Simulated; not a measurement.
Reactions of C4H10O2 (`COCCOC`).

Program: an electronic-structure code. Geometries: PBE0-D4/def2-TZVP. ΔE: electronic, gas phase. CBS: MP2 limit from def2 TZ/QZ plus the TZ coupled-cluster correction, frozen cores. This one scheme is used for every species. def2 core potentials past Kr. For Ge, I outer-core shells are correlated without core-valence functions, which leaves a few kJ/mol of doubt a bond. Scalar relativity is left out up to krypton. Each species was taken in one conformer, which may not be the lowest.

```json
{"reaction": "`COCCOC` + `[SiH3]S` → `COCS[SiH3]` + dimethyl ether", "HF/CBS(def2) (kcal/mol)": "5.4", "CCSD/CBS(def2) (kcal/mol)": "3.4", "CCSD(T)/CBS(def2) (kcal/mol)": "2.6"}
{"reaction": "`COCCOC` + acetic acid → `COCOC(C)=O` + dimethyl ether", "HF/CBS(def2) (kcal/mol)": "5.0", "CCSD/CBS(def2) (kcal/mol)": "6.7", "CCSD(T)/CBS(def2) (kcal/mol)": "6.3"}
{"reaction": "`COCCOC` + `NN` → `CNN` + `COCCO`", "HF/CBS(def2) (kcal/mol)": "-6.4", "CCSD/CBS(def2) (kcal/mol)": "-7.2", "CCSD(T)/CBS(def2) (kcal/mol)": "-7.1"}
{"reaction": "`COCCOC` + `O=CO` → `COCOC=O` + dimethyl ether", "HF/CBS(def2) (kcal/mol)": "4.0", "CCSD/CBS(def2) (kcal/mol)": "6.8", "CCSD(T)/CBS(def2) (kcal/mol)": "6.8"}
{"reaction": "`COCCOC` + `CO[SiH](S)Cl` → `CO[SiH](Cl)SC` + `COCCO`", "HF/CBS(def2) (kcal/mol)": "-7.8", "CCSD/CBS(def2) (kcal/mol)": "-10.0", "CCSD(T)/CBS(def2) (kcal/mol)": "-10.3"}
{"reaction": "`COCCOC` + `COCCO` → `COCCOCCOC` + CH₃OH", "HF/CBS(def2) (kcal/mol)": "6.0", "CCSD/CBS(def2) (kcal/mol)": "4.9", "CCSD(T)/CBS(def2) (kcal/mol)": "4.8"}
{"reaction": "`COCCOC` + `[NH2][GeH3]` → `C[NH][GeH3]` + `COCCO`", "HF/CBS(def2) (kcal/mol)": "-1.8", "CCSD/CBS(def2) (kcal/mol)": "-3.0", "CCSD(T)/CBS(def2) (kcal/mol)": "-3.0"}
{"reaction": "`COCCOC` + HI → `COCI` + dimethyl ether", "HF/CBS(def2) (kcal/mol)": "3.2", "CCSD/CBS(def2) (kcal/mol)": "1.5", "CCSD(T)/CBS(def2) (kcal/mol)": "0.5"}
{"reaction": "`COCCOC` + `PS` → `CSP` + `COCCO`", "HF/CBS(def2) (kcal/mol)": "-8.2", "CCSD/CBS(def2) (kcal/mol)": "-10.4", "CCSD(T)/CBS(def2) (kcal/mol)": "-10.7"}
```

Largest T1 diagnostic: 0.016, for `O=CO`.

Wall times of runs on species here (2 to 23 atoms): PBE0-D4/def2-TZVP relaxation (21 runs), 2 to 57 s each on 2 to 5 threads, plus one NVIDIA H100 GPU for 6 of the runs; PBE0-D4/def2-TZVP vibrational analysis (16 runs), 3.6 s to 3.2 min each on 2 to 4 threads, plus one NVIDIA H100 GPU for 2 of the runs. They ran on various AMD EPYC and Arm Neoverse processors (where recorded). Some hosts and some GPUs were shared with other jobs. The program was a development build.
